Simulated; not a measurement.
`Cn1ccn(C)[c+]1[Au-][c]1ccccc1`, 27 atoms. Total charge 0; spin multiplicity 1. Correlated methods include outer-core shells of Au, which these sets cover unevenly. Au takes the def2 core potential. All runs use 11 threads of an AMD EPYC 7R13 on a shared host and a whole NVIDIA H100 80 GB. Correlated methods freeze the cores.

Q: How many basis functions does each run have, and how long does it take? direct RPA on PBE orbitals/def2-TZVPP energy; RKS PBE0-D4/def2-SVP energy; RKS HSE06 (plane-wave form)-D4/def2-TZVPP energy; RKS BLYP-D4/def2-TZVPP energy; RKS ωB97M-V/def2-TZVPP energy and forces; RKS ωB97M-V/def2-SVP energy; RHF-CCSD(T)/def2-TZVPP energy; RKS PBE-D4/def2-TZVPP energy and forces; RKS PBE0-D4/def2-QZVPP energy; RKS PBE0-D4/def2-TZVP relaxation (74 steps); RHF-CCSD(T)/def2-SVP energy; RHF-MP2/def2-QZVPP energy. (Estimate.)

A: the program gave: Other jobs shared the machine, so times are rough.

| level | job | functions | wall time | peak host memory (GiB) |
| --- | --- | --- | --- | --- |
| RKS PBE0-D4/def2-SVP | energy | 279 | 1.9 s | 0.96 |
| RKS BLYP-D4/def2-TZVPP | energy | 641 | 2.2 s | 1.2 |
| RKS ωB97M-V/def2-SVP | energy | 279 | 2.3 s | 1.1 |
| RKS HSE06 (plane-wave form)-D4/def2-TZVPP | energy | 641 | 2.6 s | 1.3 |
| RKS PBE-D4/def2-TZVPP | energy and forces | 641 | 2.7 s | 1.2 |
| RKS PBE0-D4/def2-QZVPP | energy | 1219 | 4.1 s | 1.9 |
| RKS ωB97M-V/def2-TZVPP | energy and forces | 641 | 4.5 s | 1.6 |
| direct RPA on PBE orbitals/def2-TZVPP | energy | 641 | 4.8 s | 4 |
| RHF-MP2/def2-QZVPP | energy | 1219 | 8 s | 2.2 |
| RHF-CCSD(T)/def2-SVP | energy | 279 | 8.5 s | 0.91 |
| RKS PBE0-D4/def2-TZVP | relaxation (74 steps) | 521 | 100 s | 1.4 |
| RHF-CCSD(T)/def2-TZVPP | energy | 641 | 3.7 min | 3.9 |
